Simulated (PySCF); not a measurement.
How exact exchange moves a shielding

Molecule: `CCC#[N+][GaH3-]`, C₃H₈GaN.

Atoms are numbered as in `[CH3:1][CH2:2][C:3]#[N+:4][GaH3-:5]`. Hydrogens are named by the atom that carries them.

GIAO shieldings (ppm, equivalent atoms averaged) in PySCF 2.14 on the PBE0-D3(BJ)/def2-SVP geometry, basis pcSseg-1, gas phase, non-relativistic:

| functional | exact exchange (%) | σ(C2) | σ(Ga5) |
| --- | --- | --- | --- |
| BLYP | 0 | 161.6 | 1475.1 |
| BP86 | 0 | 166.2 | 1471.7 |
| PBE | 0 | 166.6 | 1478.0 |
| B3LYP | 20 | 166.5 | 1518.6 |
| PBE0 | 25 | 172.0 | 1534.4 |
| BHandHLYP | 50 | 172.6 | 1588.3 |
| HF | 100 | 181.2 | 1708.3 |

Q: Fit each shielding as a line in the percentage of exact exchange.

A: σ(C2) = 165.0 + 0.16 x (rms 2.0 ppm); σ(Ga5) = 1474.4 + 2.33 x (rms 2.3 ppm). The functionals also differ in their semilocal parts, which the line can't hold; Hartree–Fock has no correlation at all.

Q: What does the line predict for mPW1PW91 (25 %), and what does the run give?

A: σ(C2): 169.0 predicted, 171.0 computed; σ(Ga5): 1532.7 predicted, 1529.3 computed ppm.

Cost: 7 timed runs behind this (inputs of 13 atoms) took 6.8 to 18 s of wall time each (median 13 s), on one thread of Arm Neoverse V1. Of these: HF/pcSseg-1 NMR shielding, 6.8 s; BLYP/pcSseg-1 NMR shielding, 18 s. The times give a sense of scale, and aren't a controlled comparison. The hosts were shared, so the times are rough.
